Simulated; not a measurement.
Results of a calculation; reference values are marked as such.
The uranium ion U3+, 89 electrons, occupied as [Hg] 5f3 6p5 7p1 (not the ground configuration).

Level of theory: Dirac Kohn-Sham, PBE, spin-unpolarised, spherical densities, finite nucleus; open shells fill j = l - 1/2 first; Fermi nuclear charge, rms radius 5.8571 fm (a radial shooting solver on a logarithmic mesh with Libxc functionals).

Energy parts (hartree):
part                       energy
total                 -28062.5755
kinetic                34313.7966
electron-nucleus      -72280.5408
Hartree                10381.6920
exchange-correlation    -477.5233

Orbitals (lengths in bohr, moments of r in powers of bohr; r(max) is where P^2 peaks):
orbital  occ.  eigenvalue (hartree)      <r^2>    r(max)   <1/r>
1s1/2       2             -4250.911  0.0002621  0.008131   122.4
2s1/2       2             -794.7982   0.003861   0.04858   30.96
2p1/2       2             -767.2686   0.002657   0.03464   30.95
2p3/2       4             -626.6396   0.003822   0.04357   22.79
3s1/2       2             -201.3824    0.02497    0.1371   11.27
3p1/2       2             -188.6766    0.02241    0.1268   11.19
3p3/2       4             -156.2772    0.02853    0.1446   9.030
3d3/2       4             -135.8437    0.02141    0.1112   8.934
3d5/2       6             -129.2675    0.02304    0.1159   8.498
4s1/2       2             -52.05244     0.1158    0.3051   4.831
4p1/2       2             -46.29089     0.1155    0.3009   4.724
4p3/2       4             -37.84506     0.1430    0.3354   3.983
4d3/2       4             -28.58538     0.1425    0.3232   3.803
4d5/2       6             -27.03132     0.1513    0.3331   3.650
4f5/2       6             -14.86525     0.1452    0.2835   3.382
4f7/2       8             -14.46046     0.1496    0.2878   3.325
5s1/2       2             -12.33121     0.4992    0.6346   2.141
5p1/2       2             -10.09063     0.5426    0.6529   2.031
5p3/2       4              -8.09571     0.6726    0.7247   1.756
5d3/2       4              -4.79954     0.8556    0.7840   1.533
5d5/2       6              -4.50359     0.9117    0.8077   1.476
5f5/2       3              -1.11619      2.227     1.046  0.9657
5f7/2       0              -1.08269      2.327     1.066  0.9442
6s1/2       2              -2.73455      2.372     1.349  0.9127
6p1/2       2              -2.07283      2.910     1.466  0.8164
6p3/2       3              -1.72365      3.684     1.646  0.7103
7p1/2       1              -0.70458      14.89     3.431  0.3477
7p3/2       0              -0.63542      17.84     3.793  0.3158

The highest occupied level is 7p1/2 at -19.173 eV. The configuration is held as typed, so some empty levels lie below it. The density falls to 0.001 e/bohr^3 at r = 4.49 bohr. Summed over all electrons, <r^2> = 61.89 bohr^2, which gives a Langevin (diamagnetic) susceptibility term of -49 x 10^-6 cm^3/mol. The electron density at the nucleus is 6.135e+06 e/bohr^3.

Time and hardware: the calculation behind this took 0.21 s (wall time) on one thread (processor not recorded).
